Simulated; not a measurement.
Values are calculated unless marked as measured or tabulated.
Valence configurations of Pa+ (all share [Rn]). Code: a radial shooting solver on a logarithmic mesh with Libxc functionals. Model: Dirac Kohn-Sham, LDA (Slater exchange, Perdew-Wang correlation), spin-unpolarised, spherical densities, finite nucleus; open shells fill j = l - 1/2 first; Fermi nuclear charge, rms radius 5.6995 fm. Energies are relative to 5f2 7s2; eigenvalues in eV.

valence          E (eV)  e(5f5/2)  e(6d3/2)  e(7p1/2)  e(7s1/2)
5f2 7s2           0.000    -9.869         -         -    -9.928
5f2.5 7s1.5       0.405    -7.830         -         -    -9.354
5f1.5 6d0.5 7s2   0.602   -11.366    -9.663         -   -10.190
5f2 6d1 7s1       0.920    -8.515    -8.249         -    -9.306
5f3 7s1           1.484    -6.058         -         -    -8.805
5f2 7s1.5 7p0.5   1.678   -10.317         -    -6.826   -10.196
5f2 6d2           2.098    -7.271    -7.402         -         -
5f2 7s1 7p1       3.372   -10.757         -    -7.050   -10.453
5f1 7s2 7p1       5.381   -15.408         -    -7.806   -11.584
5f2 7p2           6.810   -11.612         -    -7.463         -

NIST lists [Rn] 5f2 7s2 as the ground configuration; this level of theory agrees among the configurations tried. The energies are those of spherical spin-averaged densities, not of single terms.

Timing: 10 timed runs behind this took 0.2 to 0.23 s of wall time each (median 0.22 s), on one thread (processor not recorded).
